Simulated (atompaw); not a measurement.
Cutoff test, europium, PAW (atompaw)

| Quantity | Value |
| --- | --- |
| Element | europium |
| Generator | atompaw 4.2.0.5 |
| Type | PAW |
| Functional | PBEsol |
| Relativity | scalar-relativistic |
| Frozen core | [Xe] 4f6 |
| Valence charge | 3 |
| Reference configuration | 5d1 6s2 6p0 |
| Partial waves | 6s (bound): rc 3.00 bohr; 6s channel at 0.5 Ry: rc 2.80 bohr; 6p (bound, empty): rc 3.00 bohr; 6p channel at 2 Ry: rc 3.00 bohr; 5d (bound): rc 3.00 bohr; 5d channel at 0.2 Ry: rc 3.00 bohr |
| Local potential | ultrasoft scheme with l = 3 at 1 Ry, radius 2.95 bohr |
| Core correction | smooth core density matched at 1.50 bohr |
| Augmentation charge | besselshape compensation charge, radius 2.90 bohr; PAW radius 3.00 bohr; waves and projectors: custom rrkj vanderbiltortho |

The pseudo-atom Hamiltonian at the reference potential is diagonalised in spherical Bessel functions j_l(qr) that vanish at 20 bohr, with q² up to the cutoff. All-electron valence levels (Ry): 6s -0.3001, 6p -0.0968, 5d -0.1955.

Q: How do the lowest levels (Ry) of each channel move with the cutoff, and are there ghosts?

A:

| cutoff (Ry) | s #1 | p #1 | p #2 | p #3 | d #1 | d #2 | f #1 | f #2 | Σ f·Δε (mRy) |
| --- | --- | --- | --- | --- | --- | --- | --- | --- | --- |
| 8 | -0.3000 | -0.1111 | 0.0431 | 0.1720 | -0.1887 | 0.0492 | 0.0970 | 0.2079 | 6.9 |
| 10 | -0.3001 | -0.1133 | 0.0427 | 0.1713 | -0.1947 | 0.0488 | 0.0970 | 0.2079 | 0.9 |
| 12 | -0.3001 | -0.2969 | -0.0221 | 0.0686 | -0.1954 | 0.0487 | 0.0970 | 0.2079 | 0.2 |
| 15 | -0.3001 | -1.6709 | -0.0961 | 0.0464 | -0.1954 | 0.0487 | 0.0970 | 0.2079 | 0.2 |
| 400 | -0.3001 | -1.8190 | -0.0968 | 0.0462 | -0.1956 | 0.0487 | 0.0970 | 0.2079 | 0.0 |

Result: ghost state, extra bound levels that the all-electron valence spectrum of the same l lacks: p at -24.7 eV (a true bound ghost makes a file unfit for plane-wave use); 10 mRy is reached at 8 Ry and 1 mRy at 10 Ry.

The cutoffs count occupied waves only; the empty 6p level needs 15 Ry at the loose tolerance.

Cost: the atompaw run behind this took 14 s (wall time) on one thread (processor not recorded).
